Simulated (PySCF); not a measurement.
## Mayer bond orders and bond lengths

Species: C4H12N2Si.
SMILES with atom numbers: `[CH3:1][C@H:2]1[CH2:3][CH2:4][Si:5]1([NH2:6])[NH2:7]` (hydrogens: H8, H9, H10 on C1; H11 on C2; H12, H13 on C3; H14, H15 on C4; H16, H17 on N6; H18, H19 on N7)

Structure used (GFN2-xTB), in Å, numbered top down from 1:
```xyz
19
C4H12N2Si angstrom
C     -1.4175    1.5553    0.5012
C     -0.9396    0.1122    0.4679
C     -1.3100   -0.6550   -0.8208
C      0.0266   -1.3611   -1.1244
Si     0.9191   -0.2740    0.1727
N      1.7698   -0.8289    1.5679
N      2.0074    0.8489   -0.5583
H     -1.0944    2.0445    1.4179
H     -1.0142    2.1132   -0.3423
H     -2.5054    1.6053    0.4515
H     -1.3498   -0.4009    1.3407
H     -1.5632    0.0463   -1.6159
H     -2.1480   -1.3405   -0.6972
H     -0.0126   -2.4187   -0.8701
H      0.3283   -1.2935   -2.1666
H      2.7524   -1.0170    1.4590
H      1.3421   -1.5455    2.1303
H      2.5088    1.4723    0.0532
H      1.6903    1.3463   -1.3742
```

Bond orders from the PBE0/pcSseg-1 density (PySCF). One conformer (not necessarily the lowest) at the GFN2-xTB geometry, without solvent, vibrations or thermal averaging.

Question: How far do the computed orders between heavy atoms stray from the drawn ones?

Answer: The largest departure is 0.201, at Si5–C2 (drawn single, 0.799). Drawn single, order below 0.88: C4–Si5 (0.861) and Si5–C2 (0.799).

Question: Set the Mayer orders of the bonds beside their lengths.

Answer: 
```json
{"bond": "C1–C2", "drawn as": "single", "length (Å)": "1.521", "Mayer order": "1.052"}
{"bond": "C2–C3", "drawn as": "single", "length (Å)": "1.545", "Mayer order": "0.975"}
{"bond": "C3–C4", "drawn as": "single", "length (Å)": "1.542", "Mayer order": "1.017"}
{"bond": "C4–Si5", "drawn as": "single", "length (Å)": "1.913", "Mayer order": "0.861"}
{"bond": "Si5–N6", "drawn as": "single", "length (Å)": "1.726", "Mayer order": "1.068"}
{"bond": "Si5–N7", "drawn as": "single", "length (Å)": "1.726", "Mayer order": "1.061"}
{"bond": "Si5–C2", "drawn as": "single", "length (Å)": "1.921", "Mayer order": "0.799"}
{"bond": "C1–H8", "drawn as": "single", "length (Å)": "1.088", "Mayer order": "0.968"}
{"bond": "C1–H9", "drawn as": "single", "length (Å)": "1.089", "Mayer order": "0.963"}
{"bond": "C1–H10", "drawn as": "single", "length (Å)": "1.090", "Mayer order": "0.966"}
{"bond": "C2–H11", "drawn as": "single", "length (Å)": "1.092", "Mayer order": "0.937"}
{"bond": "C3–H12", "drawn as": "single", "length (Å)": "1.090", "Mayer order": "0.958"}
{"bond": "C3–H13", "drawn as": "single", "length (Å)": "1.090", "Mayer order": "0.959"}
{"bond": "C4–H14", "drawn as": "single", "length (Å)": "1.088", "Mayer order": "0.948"}
{"bond": "C4–H15", "drawn as": "single", "length (Å)": "1.087", "Mayer order": "0.954"}
{"bond": "N6–H16", "drawn as": "single", "length (Å)": "1.006", "Mayer order": "0.943"}
{"bond": "N6–H17", "drawn as": "single", "length (Å)": "1.006", "Mayer order": "0.946"}
{"bond": "N7–H18", "drawn as": "single", "length (Å)": "1.007", "Mayer order": "0.943"}
{"bond": "N7–H19", "drawn as": "single", "length (Å)": "1.007", "Mayer order": "0.945"}
```

Bonds between the same two heavy elements. C–C: lowest C2–C3 (0.975, 1.545 Å), highest C1–C2 (1.052, 1.521 Å). C–Si: lowest Si5–C2 (0.799, 1.921 Å), highest C4–Si5 (0.861, 1.913 Å). N–Si: all 2 within 0.02 of one another (1.061 to 1.068).

Question: Sum the orders of all bonds at each heavy atom with more than one neighbour and set the sums beside the valence in the SMILES.

Answer: C1 3.949 (drawn 4), C2 3.763 (drawn 4), C3 3.909 (drawn 4), C4 3.780 (drawn 4), Si5 3.789 (drawn 4), N6 2.957 (drawn 3), N7 2.949 (drawn 3). Orders between atoms that aren't bonded are not in these sums.

The Mayer order sums products of elements of PS (density times overlap matrix) between the two atoms' basis functions, so it depends on the basis set.

Time and hardware: the PBE0/pcSseg-1 NMR shielding run behind this (19 atoms in its input) needed 1.9 min of wall time on one thread of Intel Xeon at 2.5 GHz, with a peak memory of 0.88 GiB. The host was shared with other jobs.
